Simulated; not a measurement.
Gas-phase electronic energies from the program, PBE0-D4/def2-TZVP geometries. CCSD(T)/CBS adds triple-zeta CCSD(T) − MP2 to the extrapolated MP2 energy (def2 sets, frozen cores). This one scheme is used for every species. DFT in def2-TZVPP. B3LYP here is the variant with VWN-RPA as its local correlation; programs differ in this. Elements past krypton have def2 core potentials. For Mo outer-core shells are correlated without core-valence functions, which leaves a few kJ/mol of doubt a bond. One conformer a species, not always the lowest.

Reaction (ligand exchange at a Mo–N bond): `C[N](C)[Mo](=[O])(=[O])[F]` + CH₃OH → `C[O][Mo](=[O])(=[O])[F]` + `CNC`

Is it downhill or uphill in electronic energy at CCSD(T)/CBS, and by how much? (Estimate.)

The calculation gave: Downhill: ΔE = -0.05 eV.

What do these levels give: PBE-D4, revPBE-D4, BLYP-D4, ωB97X-V, B3LYP, CAM-B3LYP? (An estimate is asked.)

Computed: PBE-D4 -0.12, revPBE-D4 -0.11, BLYP-D4 -0.13, ωB97X-V -0.19, B3LYP -0.22, CAM-B3LYP -0.24 eV.

Largest T1 diagnostic among the species: 0.024, so the coupled-cluster value is less sure than usual.

The D4 term adds +0.09 eV with B3LYP and +0.05 eV with PBE0; it sums over pairs of atoms, weighted by their polarisabilities, and B3LYP, whose exchange is more repulsive, gets the larger term. Leaving LDA and LC-ωPBE aside and taking each functional with its dispersion term where it has one, the values, not all of them listed here, spread over 0.10 eV, from B97M-V to revPBE-D4. LDA lies +0.08 eV from PBE without D4.

Wall times of runs on species here (6 to 13 atoms): revPBE-D4/def2-TZVPP single point (4 runs), 1.1 to 9 s each on 2 to 4 threads, plus one NVIDIA H100 GPU for one of the runs; PBE0-D4/def2-TZVP vibrational analysis (4 runs), 29 s to 2.7 min each on 2 to 4 threads, plus one NVIDIA H100 GPU for one of the runs. They ran on AMD EPYC 7R13 or Arm Neoverse V1 (where recorded). Some hosts and some GPUs were shared, and the program was a development build.
